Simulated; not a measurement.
`[AgH]` + `CO[Si](N)([SiH3])Cl` → `[Cl][Ag]` + `CO[SiH](N)[SiH3]`  (redistribution)

Calculated with an electronic-structure code (gas phase, PBE0-D4/def2-TZVP geometries, no zero-point term in ΔE). CCSD(T)/CBS is the MP2 limit (def2-TZVPP, def2-QZVPP) plus CCSD(T) − MP2 in def2-TZVPP, frozen cores. DFT in def2-TZVPP. def2 core potentials past Kr. For Ag outer-core shells are correlated without core-valence functions, which leaves a few kJ/mol of doubt a bond. One conformer a species, not always the lowest.

```
             level  ΔE (kJ/mol)  difference from CCSD(T)/CBS
         r2SCAN-D4         28.8                         15.6
           PBE0-D4         19.6                          6.4
           ωB97M-V         12.4                         -0.8
            B2PLYP         15.8                          2.6
SCS-MP2/def2-TZVPP         13.0                         -0.2
CCSD(T)/def2-TZVPP         17.3                          4.1
    MP2/def2-QZVPP         19.6                          6.4
      HF/CBS(def2)        -37.9                        -51.1
     MP2/CBS(def2)         18.5                          5.3
    CCSD/CBS(def2)          5.7                         -7.5
       CCSD(T)/CBS         13.2                            0
```

Largest T1 diagnostic among the species: 0.026, so the coupled-cluster value is less sure than usual.

From PBE to PBE0 (25 % exact exchange), in def2-TZVPP and without D4, ΔE moves by −13.6 kJ/mol. The D4 term adds +7.3 kJ/mol with B3LYP and +4.1 kJ/mol with PBE0; it sums over pairs of atoms, weighted by their polarisabilities, and B3LYP, whose exchange is more repulsive, gets the larger term. In def2-TZVPP, CCSD(T) changes the Hartree–Fock value by +53.1 kJ/mol (the triples alone add +7.5 kJ/mol) and MP2 changes it by +58.4 kJ/mol.

B3LYP here is the variant with VWN-RPA as its local correlation; programs differ in this.

CCSD(T)/CBS has its own doubt, a few kJ/mol and more with outer-core shells, so smaller differences from it don't rank the levels.

Wall times of runs on species here (2 to 14 atoms): PBE0-D4/def2-TZVPP single point (4 runs), 0.56 to 2.2 s each on 2 threads, plus one NVIDIA H100 GPU for 2 of the runs; wB97M-V/def2-TZVPP single point (4 runs), 2.2 to 6.5 s each on 2 threads, plus one NVIDIA H100 GPU for 2 of the runs; CCSD(T)/def2-TZVPP single point (4 runs), 1.3 to 7 s each on 2 threads, plus one NVIDIA H100 GPU for 2 of the runs; PBE0-D4/def2-TZVP relaxation (4 runs), 3.6 to 40 s each on 2 threads, plus one NVIDIA H100 GPU for 2 of the runs. The processor was AMD EPYC 7R13 (where recorded). Some hosts and some GPUs were shared, and the program was a development build.
